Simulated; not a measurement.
**Ligand exchange: NaI + C4H11N → NaNH2 + C4H9I**

Gas-phase species: NaI (Sodium Iodide), singlet; C4H11N (tert-butylamine) `CC(C)(C)N`, singlet; NaNH2 `[NH2][Na]`, singlet; C4H9I `CC(C)(C)I`, singlet. The partners trade I for NH2: Na–I and C–NH2 bonds give way to Na–NH2 and C–I.

Shapes, held fixed at every level: PBE0-D4/def2-TZVP. Flexible molecules stand in one conformer, not always the lowest. Programs: an electronic-structure code. The zero-point and thermal change to 298 K, harmonic and unscaled (PBE0-D4/def2-TZVP), is -11.7 kJ/mol.

```
               level                    kind  ΔH(298 K) (kJ/mol)  less CCSD(T)/def2-TZVPP
         HF/def2-SVP            Hartree–Fock              +299.2                    +85.4
       HF/def2-TZVPP            Hartree–Fock              +275.4                    +61.6
r2SCAN-D4/def2-TZVPP                meta-GGA              +220.0                     +6.2
  wB97M-V/def2-TZVPP  range-separated hybrid              +222.9                     +9.1
  wB97X-V/def2-TZVPP  range-separated hybrid              +228.6                    +14.8
        MP2/def2-SVP     perturbation theory              +252.1                    +38.3
    CCSD(T)/def2-SVP   coupled cluster or CI              +254.3                    +40.5
  CCSD(T)/def2-TZVPP   coupled cluster or CI              +213.8                      0.0
```

The highest level, CCSD(T)/def2-TZVPP, gives ΔH(298 K) = +213.8 kJ/mol; the levels span +213.8 to +299.2. The column of differences is taken from that level and isn't an error. No measured value is set beside it here. For atoms past krypton def2 sets carry core potentials with scalar relativity. Outer-core shells of I, Na are correlated, in sets that cover them unevenly. CCSD(T)/def2-TZVPP lies outside the range of the other correlated levels here, so it shouldn't be taken on trust.

Timing: 24 timed runs behind this (inputs of 2 to 16 atoms) took 0.25 s to 10 min of wall time each (median 4.1 s), on 2 to 4 threads of AMD EPYC 7R13 (where recorded), plus one NVIDIA H100 GPU for 6 of the runs. Among them: CCSD(T)/def2-SVP single point (4 runs), 0.25 to 10 s each on 2 to 4 threads, plus one NVIDIA H100 GPU for one of the runs; PBE0-D4/def2-TZVP vibrational analysis (4 runs), 8.5 s to 5.1 min each on 2 to 4 threads, plus one NVIDIA H100 GPU for one of the runs. Each time covers all that its run computed. Some hosts and some GPUs were shared with other jobs. The program was a development build.
